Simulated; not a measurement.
Reactions of `O[Si](O)(Cl)[SiH](Cl)Cl`.

Gas-phase electronic energies from the program, PBE0-D4/def2-TZVP geometries. CCSD(T)/CBS is the MP2 limit (def2-TZVPP, def2-QZVPP) plus CCSD(T) − MP2 in def2-TZVPP, frozen cores. This one scheme is used for every species. DFT in def2-TZVPP. For Ge outer-core shells are correlated without core-valence functions, which leaves a few kJ/mol of doubt a bond. Scalar relativity is left out up to krypton. One conformer a species, not always the lowest.

| reaction | HF/CBS(def2) (eV) | ωB97X-V (eV) |
| --- | --- | --- |
| `O[Si](O)(Cl)[SiH](Cl)Cl` + `O[SiH](O)C[SiH2]Cl` → `O[Si](O)(Cl)C[SiH2]Cl` + `O[SiH](O)[SiH](Cl)Cl` | 0.00 | -0.01 |
| `O[Si](O)(Cl)[SiH](Cl)Cl` + `C=C(C=O)CC` → `O[SiH](Cl)[SiH](Cl)Cl` + `C=C(CC)C(=O)O` | 1.03 | 0.89 |
| `O[Si](O)(Cl)[SiH](Cl)Cl` + `OO` → `O[Si](O)(O)Cl` + `O[SiH](Cl)Cl` | -6.52 | -5.81 |
| `O[Si](O)(Cl)[SiH](Cl)Cl` + `NCF` → `NC[SiH](Cl)Cl` + `O[Si](O)(F)Cl` | -2.18 | -1.97 |
| `O[Si](O)(Cl)[SiH](Cl)Cl` + `CBNC` → `O[SiH](Cl)[SiH](Cl)Cl` + `CNB(C)O` | 0.13 | 0.10 |
| `O[Si](O)(Cl)[SiH](Cl)Cl` + `[F][GeH3]` → `O[Si](O)(F)Cl` + `Cl[SiH](Cl)[GeH3]` | -1.29 | -1.18 |

(1) Give the CCSD(T)/CBS values in the same order. (An estimate is asked.)

Largest T1 diagnostic: 0.013, for `C=C(CC)C(=O)O`.

## Answers

(1) The calculation gave: -0.01, 1.01, -6.02, -2.12, 0.12, -1.30 eV.

Wall times of runs on species here: PBE0-D4/def2-TZVP vibrational analysis (8 runs), 4 s to 3.5 min each. They ran on 2 to 4 threads of various AMD EPYC, Arm Neoverse and Intel Xeon processors (where recorded), plus one NVIDIA H100 GPU for one of the runs. Some shared hosts and GPUs; development build.
